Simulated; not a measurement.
The nuclear charge of neutral polonium is varied continuously with 84 electrons held in [Hg] 6p4. Calculated with a radial shooting solver on a logarithmic mesh with Libxc functionals: Dirac Kohn-Sham, PBE, spin-unpolarised, spherical densities, finite nucleus; open shells fill j = l - 1/2 first; Fermi nuclear charge, rms radius 5.5628 fm. By the Hellmann-Feynman theorem dE/dZ = E(electron-nucleus)/Z, the electronic potential at the nucleus (averaged over a nucleus of fixed radius).

Z,E (hartree),E(electron-nucleus)/Z (hartree),HOMO,e(HOMO) (eV),<r> HOMO (bohr)
83.75,-22072.8147,-668.822,6p3/2,-2.932,3.136
84,-22240.4321,-672.118,6p3/2,-4.751,2.984
84.25,-22408.8741,-675.420,6p3/2,-6.711,2.859
84.5,-22578.1425,-678.729,6p3/2,-8.796,2.753
84.75,-22748.2391,-682.046,6p3/2,-10.997,2.661
85,-22919.1660,-685.371,6p3/2,-13.303,2.580

The central difference of E at Z = 84 is -672.119 hartree, to compare with the third column; the second derivative is -13.2 hartree.

Run times: 6 timed runs behind this needed 0.14 to 0.15 s of wall time each (median 0.15 s), on one thread (processor not recorded).
